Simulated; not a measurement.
Task: Db2+, configuration [Rn] 5f14 6d2 7s0.5 7d0.5 (fractional occupations, a model configuration). Method: Dirac Kohn-Sham, SOGGA, spin-unpolarised, spherical densities, finite nucleus; open shells fill j = l - 1/2 first; Fermi nuclear charge, rms radius 5.96 fm (estimated from 0.836 A^(1/3) + 0.57 fm); computed with a radial shooting solver on a logarithmic mesh with Libxc functionals. Some entries of the table are withheld. Estimate them.

| orbital | occ. | eigenvalue (hartree) | r(max) (bohr) | <r^2> (bohr^2) |
|---|---|---|---|---|
| 1s1/2 | 2 | -5918.281 | 0.006221 | 0.0001760 |
| 2s1/2 | 2 | -1166.614 | 0.03912 | 0.002529 |
| 2p1/2 | 2 | (1) | 0.02654 | 0.001674 |
| 2p3/2 | 4 | (2) | 0.03735 | 0.002825 |
| 3s1/2 | 2 | -306.9900 | 0.1116 | 0.01653 |
| 3p1/2 | 2 | -290.9083 | 0.1021 | 0.01458 |
| 3p3/2 | 4 | -224.6721 | 0.1233 | 0.02056 |
| 3d3/2 | 4 | -199.4162 | 0.09369 | 0.01516 |
| 3d5/2 | 6 | -187.2209 | 0.09903 | 0.01671 |
| 4s1/2 | 2 | -84.63453 | (3) | 0.07481 |
| 4p1/2 | 2 | -76.96988 | 0.2417 | 0.07320 |
| 4p3/2 | 4 | -58.59770 | 0.2810 | 0.09807 |
| 4d3/2 | 4 | -46.56766 | 0.2672 | (4) |
| 4d5/2 | 6 | -43.41143 | 0.2777 | (5) |
| 4f5/2 | 6 | -27.56242 | 0.2295 | 0.08962 |
| 4f7/2 | 8 | -26.66102 | 0.2340 | 0.09292 |
| 5s1/2 | 2 | -20.79811 | 0.4976 | 0.2982 |
| 5p1/2 | 2 | -17.51530 | 0.5050 | 0.3138 |
| 5p3/2 | 4 | -12.54059 | 0.5815 | 0.4206 |
| 5d3/2 | 4 | -7.74634 | 0.6089 | 0.4943 |
| 5d5/2 | 6 | -7.02164 | 0.6320 | 0.5362 |
| 6s1/2 | 2 | -3.75292 | 1.025 | 1.384 |
| 6p1/2 | 2 | -2.70833 | 1.096 | 1.665 |
| 6p3/2 | 4 | -1.86823 | 1.308 | 2.443 |
| 5f5/2 | 6 | -1.61127 | 0.7160 | 0.9376 |
| 5f7/2 | 8 | -1.48855 | 0.7312 | 0.9961 |
| 7s1/2 | 0.5 | -0.79548 | 2.450 | 8.337 |
| 6d3/2 | 2 | -0.76793 | 1.693 | 4.895 |
| 6d5/2 | 0 | -0.71093 | 1.791 | 5.489 |
| 7p1/2 | 0 | -0.57771 | 2.854 | 11.72 |
| 7p3/2 | 0 | -0.47355 | 3.436 | 16.60 |
| 7d3/2 | 0.5 | -0.27188 | (6) | 35.84 |
| 7d5/2 | 0 | -0.26368 | (7) | 38.05 |
| 6f5/2 | 0 | -0.20487 | (8) | 38.93 |
| 6f7/2 | 0 | -0.20408 | (9) | 39.42 |

Result: 
(1) 2p1/2 eigenvalue (hartree): -1132.896
(2) 2p3/2 eigenvalue (hartree): -854.7920
(3) 4s1/2 r(max) (bohr): 0.2471
(4) 4d3/2 <r^2> (bohr^2): 0.09435
(5) 4d5/2 <r^2> (bohr^2): 0.1017
(6) 7d3/2 r(max) (bohr): 5.302
(7) 7d5/2 r(max) (bohr): 5.481
(8) 6f5/2 r(max) (bohr): 5.327
(9) 6f7/2 r(max) (bohr): 5.361

Cost: the run behind this took 0.33 s of wall time on one thread (processor not recorded).
